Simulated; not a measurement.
Born–Oppenheimer molecular dynamics of F2Ge2H6 (10 atoms, charge 0, multiplicity 1). It starts at the highest image of a converged band. Of that band: Neighbouring images differ by up to 2.4 eV, so the band resolves the path poorly. A vibrational analysis at the climbing image gives one clearly imaginary mode, 750i cm⁻¹: a first-order saddle point.

All numbers below come from RKS BHLYP/def2-SVP.

```json
{"ensemble": "NVE (velocity Verlet)", "time step": "0.5 fs", "steps asked": "200", "starting velocities drawn for": "100 K", "seed": "5677"}
```

Frames 5 fs apart, positions in Å.

Velocities at 20.0 fs (Å/ps):

```
Ge 1.64 -1.62 1.75
Ge 0.96 -0.33 -1.17
H -10.44 8.54 -1.33
H 6.14 5.11 6.43
H -5.58 -0.41 -3.41
H 7.09 0.97 -11.70
F -0.91 2.29 1.27
H -1.60 9.32 -4.36
F -7.64 3.18 -3.37
H -21.67 13.88 12.00
```

```xyz
10
Properties=species:S:1:pos:R:3 time_fs=20.0 energy_less_start_eV=-0.098 T=195
Ge -0.284 0.005 0.004
Ge -0.059 -0.166 2.804
H -0.937 -1.097 3.647
H 1.261 -0.909 2.506
H 0.313 1.067 3.695
H 1.024 0.773 -0.043
F -0.940 0.466 -1.542
H -0.350 -1.562 -0.114
F -2.044 0.905 0.633
H -1.805 0.749 1.544
10
Properties=species:S:1:pos:R:3 time_fs=25.0 energy_less_start_eV=-0.182 T=276
Ge -0.275 -0.004 0.014
Ge -0.054 -0.167 2.797
H -0.993 -1.061 3.637
H 1.285 -0.889 2.552
H 0.272 1.046 3.653
H 1.060 0.770 -0.100
F -0.945 0.478 -1.534
H -0.351 -1.478 -0.134
F -2.086 0.923 0.620
H -1.929 0.830 1.528
10
Properties=species:S:1:pos:R:3 time_fs=30.0 energy_less_start_eV=-0.316 T=406
Ge -0.261 -0.013 0.025
Ge -0.049 -0.169 2.787
H -1.035 -1.029 3.598
H 1.298 -0.894 2.628
H 0.226 1.085 3.620
H 1.065 0.723 -0.144
F -0.954 0.491 -1.520
H -0.347 -1.534 -0.169
F -2.139 0.946 0.606
H -2.056 0.915 1.547
10
Properties=species:S:1:pos:R:3 time_fs=35.0 energy_less_start_eV=-0.442 T=528
Ge -0.245 -0.023 0.037
Ge -0.044 -0.170 2.773
H -1.074 -1.007 3.533
H 1.298 -0.924 2.730
H 0.172 1.158 3.578
H 1.105 0.661 -0.173
F -0.964 0.504 -1.498
H -0.327 -1.585 -0.200
F -2.200 0.973 0.596
H -2.201 1.003 1.500
10
Properties=species:S:1:pos:R:3 time_fs=40.0 energy_less_start_eV=-0.621 T=700
Ge -0.227 -0.036 0.050
Ge -0.038 -0.170 2.756
H -1.134 -0.997 3.459
H 1.282 -0.953 2.847
H 0.095 1.165 3.476
H 1.179 0.592 -0.193
F -0.975 0.517 -1.464
H -0.290 -1.506 -0.210
F -2.270 1.005 0.584
H -2.366 1.100 1.505
10
Properties=species:S:1:pos:R:3 time_fs=45.0 energy_less_start_eV=-0.801 T=874
Ge -0.205 -0.049 0.063
Ge -0.034 -0.169 2.734
H -1.191 -0.967 3.365
H 1.256 -0.964 2.959
H 0.023 1.204 3.389
H 1.205 0.499 -0.201
F -0.986 0.531 -1.416
H -0.264 -1.556 -0.237
F -2.346 1.039 0.577
H -2.552 1.201 1.463
10
Properties=species:S:1:pos:R:3 time_fs=50.0 energy_less_start_eV=-0.918 T=988
Ge -0.179 -0.065 0.077
Ge -0.031 -0.168 2.708
H -1.244 -0.916 3.261
H 1.240 -0.952 3.049
H -0.031 1.266 3.329
H 1.242 0.427 -0.221
F -0.998 0.546 -1.356
H -0.253 -1.620 -0.255
F -2.427 1.076 0.573
H -2.741 1.294 1.390
10
Properties=species:S:1:pos:R:3 time_fs=55.0 energy_less_start_eV=-1.082 T=1146
Ge -0.150 -0.086 0.091
Ge -0.032 -0.165 2.678
H -1.304 -0.874 3.174
H 1.230 -0.917 3.103
H -0.058 1.242 3.256
H 1.297 0.387 -0.259
F -1.010 0.563 -1.286
H -0.257 -1.551 -0.233
F -2.512 1.115 0.572
H -2.956 1.397 1.345
10
Properties=species:S:1:pos:R:3 time_fs=60.0 energy_less_start_eV=-1.263 T=1322
Ge -0.115 -0.108 0.106
Ge -0.036 -0.160 2.644
H -1.330 -0.848 3.107
H 1.222 -0.884 3.116
H -0.056 1.246 3.219
H 1.297 0.351 -0.291
F -1.023 0.584 -1.208
H -0.286 -1.592 -0.225
F -2.601 1.156 0.578
H -3.144 1.477 1.237
10
Properties=species:S:1:pos:R:3 time_fs=65.0 energy_less_start_eV=-1.389 T=1443
Ge -0.078 -0.132 0.121
Ge -0.043 -0.153 2.607
H -1.316 -0.848 3.068
H 1.218 -0.877 3.086
H -0.034 1.287 3.216
H 1.308 0.322 -0.325
F -1.039 0.608 -1.124
H -0.315 -1.671 -0.220
F -2.693 1.198 0.588
H -3.326 1.549 1.133
10
Properties=species:S:1:pos:R:3 time_fs=70.0 energy_less_start_eV=-1.536 T=1586
Ge -0.038 -0.162 0.135
Ge -0.052 -0.142 2.570
H -1.301 -0.882 3.068
H 1.210 -0.893 3.012
H -0.007 1.247 3.187
H 1.362 0.292 -0.361
F -1.056 0.636 -1.035
H -0.305 -1.611 -0.186
F -2.787 1.241 0.602
H -3.522 1.623 1.035
10
Properties=species:S:1:pos:R:3 time_fs=75.0 energy_less_start_eV=-1.628 T=1674
Ge 0.004 -0.191 0.147
Ge -0.063 -0.130 2.531
H -1.266 -0.913 3.078
H 1.199 -0.924 2.905
H 0.017 1.236 3.175
H 1.383 0.233 -0.365
F -1.072 0.665 -0.941
H -0.284 -1.645 -0.185
F -2.886 1.286 0.621
H -3.655 1.662 0.905
```

Of the whole run (100 fs, mean temperature of the second half 1479 K): The conserved energy stayed within 0.058 meV per atom of its start (net change -0.003 meV per atom), so the integration is sound. The kinetic energy rose, since the run started high on the potential surface and went downhill. It ends in pieces (FGe2H5 + FH), so much of that is their flight and rotation, not heat. A run of 0.1 ps of so small a system gives no equilibrium averages. The orbitals stay closed-shell, which can raise the energy where a bond breaks towards radicals; this wasn't checked here.

Time of the run: 7 min on 4 threads of Arm Neoverse V2, with other jobs on the host, peak memory 0.34 GiB.
